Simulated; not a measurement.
Reactions of C$_{3}$H$_{10}$SSi (`CC[SiH2]SC`).

Isolated molecules relaxed with PBE0-D4/def2-TZVP; ΔE leaves out vibrations. CBS: MP2 limit from def2 TZ/QZ plus the TZ coupled-cluster correction, frozen cores. This one scheme is used for every species. def2 core potentials past Kr. For Ge, Te outer-core shells are correlated without core-valence functions, which leaves a few kJ/mol of doubt a bond. Scalar relativity is left out up to krypton. One conformer a species, not always the lowest.

| reaction | CCSD(T)/CBS(def2) (kJ/mol) |
| --- | --- |
| `CC[SiH2]SC` + `CCC(C)C(=O)O` → `CS[SiH3]` + `CCOC(=O)C(C)CC` | 67 |
| `CC[SiH2]SC` + H–F → `CC[SiH2]F` + CH₃SH | -72 |
| `CC[SiH2]SC` + NH₃ → `CCN` + `CS[SiH3]` | 74 |
| `CC[SiH2]SC` + H₂Te → `CC[TeH]` + `CS[SiH3]` | 30 |
| `CC[SiH2]SC` + `C=CN([SiH3])C(C)(C)C` → `CS[SiH2][SiH3]` + `C=CN(CC)C(C)(C)C` | 91 |
| `CC[SiH2]SC` + `FC(F)(F)S` → `CSC(F)(F)F` + `CC[SiH2]S` | ? |
| `CC[SiH2]SC` + `O=CCBCl` → `CS[SiH2]BCl` + `CCCC=O` | 61 |
| `CC[SiH2]SC` + `O[SiH2]PO` → `CC[SiH2]PO` + `CS[SiH2]O` | -10 |
| `CC[SiH2]SC` + `BC` → `CB[SiH2]CC` + CH₃SH | ? |
| `CC[SiH2]SC` + `O=C[O][GeH3]` → `CS[SiH2][GeH3]` + `CCOC=O` | ? |

Fill in the missing values. (Best estimate.)

Computed: `CC[SiH2]SC` + `FC(F)(F)S` → `CSC(F)(F)F` + `CC[SiH2]S`: -15.6 kJ/mol; `CC[SiH2]SC` + `BC` → `CB[SiH2]CC` + CH₃SH: +83.0 kJ/mol; `CC[SiH2]SC` + `O=C[O][GeH3]` → `CS[SiH2][GeH3]` + `CCOC=O`: +80.1 kJ/mol.

Largest T1 diagnostic: 0.015, for `O=C[O][GeH3]`.

Wall times of runs on species here (2 to 26 atoms): PBE0-D4/def2-TZVP relaxation (28 runs), 0.76 s to 2.2 min each on 2 to 5 threads, plus one NVIDIA H100 GPU for 6 of the runs; PBE0-D4/def2-TZVP vibrational analysis (17 runs), 1.2 s to 3 min each on 2 to 4 threads, plus one NVIDIA H100 GPU for one of the runs. They ran on various AMD EPYC, Arm Neoverse and Intel Xeon processors (where recorded). Some hosts and some GPUs were shared, and the program was a development build.
